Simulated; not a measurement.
All-electron atom: Po57+ in [Ar] 3d9. Method: scalar-relativistic Kohn-Sham, PBE, spin-polarised, spherical densities, finite nucleus; open shells are filled with parallel spins first (spin-orbit coupling, left out, can overturn this in heavy ions); Fermi nuclear charge, rms radius 5.5628 fm; computed with a radial shooting solver on a logarithmic mesh with Libxc functionals.

Radial electron density D(r) = 4 pi r^2 rho(r):

```
   r/bohr * D(r) (the largest magnitude, 155, reaches the edge; | marks zero)
 0.002183 |             *
 0.002753 |                 *
   0.0035 |                      *
 0.004413 |                            *
  0.00561 |                                 *
 0.007075 |                                      *
 0.008995 |                                        *
  0.01134 |                                        *
  0.01442 |                                      *
  0.01819 |                                    *
  0.02312 |                                    *
  0.02916 |                                         *
  0.03706 |                                                 *
  0.04674 |                                                      *
  0.05895 |                                                  *
  0.07494 |                                          *
   0.0945 |                                      *
   0.1201 |                                          *
   0.1515 |                                          *
   0.1926 |                             *
   0.2429 |           *
   0.3088 |  *
   0.3894 *
    0.495 *
   0.6243 *
```

D(r) has 3 maxima, at r = 0.0101, 0.0479, 0.135 bohr, and minima at 0.0203, 0.0915 bohr, inside which lie 1.90, 11.16 electrons.

Timing: the calculation behind this took 0.15 s on one thread (processor not recorded).
